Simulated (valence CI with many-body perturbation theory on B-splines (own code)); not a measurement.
# Forbidden lines of Ts XXXVI

Level of theory: relativistic CI+MBPT: four valence electrons over a frozen Dirac-Fock core [Xe] 4f14 5d10, radial functions for each j: 8 s, 8 p, 9 d, 9 f, 6 g, 3 h, 2 i, with the one-electron correlation potential Σ1, the two-electron term Σ2, the three-electron term Σ3, Breit, model QED; selected CI, second order for the rest, scaled by the run's own slope (own B-spline code, finite nucleus).

The last digits are not significant, and no measured levels were compared; by estimate large intervals hold to a few tenths of a per cent, small ones and those within an open d or f shell to about a per cent. Core correlation moves these levels by up to 15000 cm⁻¹, and in measured spectra 5 to 20 % of such shifts remained as error; rates that hang on mixing are uncertain with them. The start configuration was taken from a lighter ion of the sequence.

Lines 51 to 100 of 120 in falling wavelength, among levels below 266420 cm⁻¹, chosen from the decays that carry over 1 % of a level's rate. Wavelengths and rates use the calculated energies. S is in atomic units (e²a₀⁴ for E2 and M2, e²a₀⁶ for E3), for M1 in squared Bohr magnetons. Weak lines are less certain than strong ones. Lines between different terms over intervals too small for the method are left out, as are lines whose strength nearly cancels.

Levels are named by their leading jj configuration (3d3/2^4 stands for four electrons in 3d with j = 3/2), which in mixed levels can hold well under half, so a name can repeat and another be missing. Letters in brackets count levels of one name in rising energy.

```csv
λ vac (Å),Upper,Lower,Type,A (s⁻¹),S (a.u.)
1246,(5f5/2^2 5f7/2^2) J=3 [b],(5f5/2^3 5f7/2) J=4 [b],M1,2.83e+03,1.42e+00
1237,(5f5/2^3 5f7/2) J=6 [b],(5f5/2^3 5f7/2) J=5 [a],M1,2.50e+02,2.28e-01
1222,(5f5/2^2 5f7/2^2) J=3 [a],(5f5/2^3 5f7/2) J=2 [b],M1,1.44e+03,6.80e-01
1210,(5f5/2^2 5f7/2^2) J=8 [a],(5f5/2^3 5f7/2) J=8,M1,1.07e+04,1.19e+01
1209,(5f5/2^3 5f7/2) J=3 [a],(5f5/2^4) J=2,M1,6.00e+02,2.76e-01
1202,(5f5/2^2 5f7/2^2) J=4 [b],(5f5/2^3 5f7/2) J=5 [b],M1,1.20e+03,6.93e-01
1197,(5f5/2^3 5f7/2) J=2 [a],(5f5/2^4) J=2,M1,7.91e+03,2.51e+00
1194,(5f5/2^2 5f7/2^2) J=7 [a],(5f5/2^3 5f7/2) J=6 [a],M1,1.11e+04,1.05e+01
1168,(5f5/2^2 5f7/2^2) J=8 [a],(5f5/2^3 5f7/2) J=7,M1,5.19e+03,5.22e+00
1160,(5f5/2^3 5f7/2) J=3 [b],(5f5/2^4) J=2,M1,1.76e+04,7.15e+00
1158,(5f5/2^2 5f7/2^2) J=1,(5f5/2^3 5f7/2) J=2 [b],M1,9.01e+03,1.56e+00
1148,(5f5/2^2 5f7/2^2) J=2 [a],(5f5/2^3 5f7/2) J=3 [b],M1,6.43e+03,1.80e+00
1146,(5f5/2^2 5f7/2^2) J=4 [a],(5f5/2^3 5f7/2) J=3 [a],M1,7.96e+03,4.00e+00
1140,(5f5/2^2 5f7/2^2) J=2 [b],(5f5/2^3 5f7/2) J=2 [b],M1,1.36e+04,3.74e+00
1139,(5f5/2^2 5f7/2^2) J=5 [b],(5f5/2^3 5f7/2) J=5 [b],M1,6.53e+03,3.93e+00
1124,(5f5/2^2 5f7/2^2) J=3 [a],(5f5/2^3 5f7/2) J=3 [b],M1,8.29e+02,3.05e-01
1122,(5f5/2^2 5f7/2^2) J=6 [b],(5f5/2^3 5f7/2) J=5 [b],M1,4.66e+03,3.17e+00
1113,(5f5/2^3 5f7/2) J=5 [c],(5f5/2^3 5f7/2) J=5 [a],M1,1.94e+02,1.09e-01
1104,(5f5/2^2 5f7/2^2) J=2 [a],(5f5/2^3 5f7/2) J=3 [a],M1,4.55e+03,1.13e+00
1101,(5f5/2^2 5f7/2^2) J=4 [c],(5f5/2^3 5f7/2) J=5 [b],M1,4.61e+02,2.05e-01
1092,(5f5/2^2 5f7/2^2) J=3 [a],(5f5/2^3 5f7/2) J=2 [a],M1,1.49e+04,5.02e+00
1086,(5f5/2^2 5f7/2^2) J=5 [a],(5f5/2^3 5f7/2) J=6 [a],M1,8.11e+02,4.24e-01
1081,(5f5/2^2 5f7/2^2) J=3 [a],(5f5/2^3 5f7/2) J=3 [a],M1,7.80e+03,2.56e+00
1077,(5f5/2^3 5f7/2) J=4 [a],(5f5/2^4) J=4,M1,1.43e+04,5.97e+00
1071,(5f5/2^3 5f7/2) J=2 [b],(5f5/2^4) J=2,M1,2.92e+03,6.64e-01
1069,(5f5/2^2 5f7/2^2) J=6 [a],(5f5/2^3 5f7/2) J=5 [a],M1,3.14e+04,1.85e+01
1053,(5f5/2^2 5f7/2^2) J=2 [b],(5f5/2^3 5f7/2) J=3 [b],M1,2.18e+03,4.72e-01
1031,(5f5/2^2 5f7/2^2) J=2 [c],(5f5/2^3 5f7/2) J=2 [b],M1,2.07e+03,4.21e-01
1025,(5f5/2^2 5f7/2^2) J=2 [b],(5f5/2^3 5f7/2) J=2 [a],M1,6.97e+03,1.39e+00
1019,(5f5/2^2 5f7/2^2) J=9,(5f5/2^3 5f7/2) J=8,M1,1.22e+04,9.06e+00
1018,(5f5/2^2 5f7/2^2) J=2 [a],(5f5/2^3 5f7/2) J=1 [a],M1,1.77e+04,3.46e+00
1009,(5f5/2^2 5f7/2^2) J=4 [a],(5f5/2^3 5f7/2) J=4 [a],M1,2.01e+04,6.88e+00
1004,(5f5/2^2 5f7/2^2) J=4 [b],(5f5/2^3 5f7/2) J=3 [b],M1,8.09e+03,2.73e+00
990.8,(5f5/2^2 5f7/2^2) J=5 [a],(5f5/2^3 5f7/2) J=4 [a],M1,1.64e+04,6.52e+00
984.1,(5f5/2^2 5f7/2^2) J=3 [b],(5f5/2^3 5f7/2) J=2 [b],M1,2.35e+03,5.82e-01
970.3,(5f5/2^2 5f7/2^2) J=4 [b],(5f5/2^3 5f7/2) J=3 [a],M1,3.97e+03,1.21e+00
969.3,(5f5/2^2 5f7/2^2) J=8 [b],(5f5/2^3 5f7/2) J=7,M1,6.01e+03,3.45e+00
960.1,(5f5/2^2 5f7/2^2) J=2 [c],(5f5/2^3 5f7/2) J=3 [b],M1,4.63e+03,7.60e-01
958.3,(5f5/2^2 5f7/2^2) J=3 [a],(5f5/2^3 5f7/2) J=4 [a],M1,1.01e+03,2.30e-01
955.4,(5f5/2^2 5f7/2^2) J=1,(5f5/2^3 5f7/2) J=1 [a],M1,9.68e+03,9.38e-01
955.2,(5f5/2^3 5f7/2) J=3 [a],(5f5/2^4) J=4,M1,5.22e+03,1.18e+00
936.6,(5f5/2^2 5f7/2^2) J=2 [c],(5f5/2^3 5f7/2) J=2 [a],M1,7.80e+03,1.19e+00
932.8,(5f5/2^2 5f7/2^2) J=4 [c],(5f5/2^3 5f7/2) J=3 [b],M1,1.79e+04,4.86e+00
928.9,(5f5/2^2 5f7/2^2) J=2 [c],(5f5/2^3 5f7/2) J=3 [a],M1,8.33e+03,1.24e+00
927.8,(5f5/2^2 5f7/2^2) J=6 [b],(5f5/2^3 5f7/2) J=7,M1,3.13e+02,1.21e-01
924.3,(5f5/2^3 5f7/2) J=3 [b],(5f5/2^4) J=4,M1,8.94e+02,1.83e-01
919.1,(5f5/2^2 5f7/2^2) J=3 [b],(5f5/2^3 5f7/2) J=3 [b],M1,2.10e+03,4.24e-01
903.4,(5f5/2^2 5f7/2^2) J=5 [b],(5f5/2^3 5f7/2) J=6 [a],M1,4.76e+03,1.43e+00
903.3,(5f5/2^2 5f7/2^2) J=4 [c],(5f5/2^3 5f7/2) J=3 [a],M1,1.70e+03,4.18e-01
897.5,(5f5/2^2 5f7/2^2) J=3 [b],(5f5/2^3 5f7/2) J=2 [a],M1,2.48e+03,4.66e-01
```

The calculation behind this needed 5.6 min (wall time) on one thread of Intel Xeon at 2.3 GHz. The host was shared, so the time is rough.
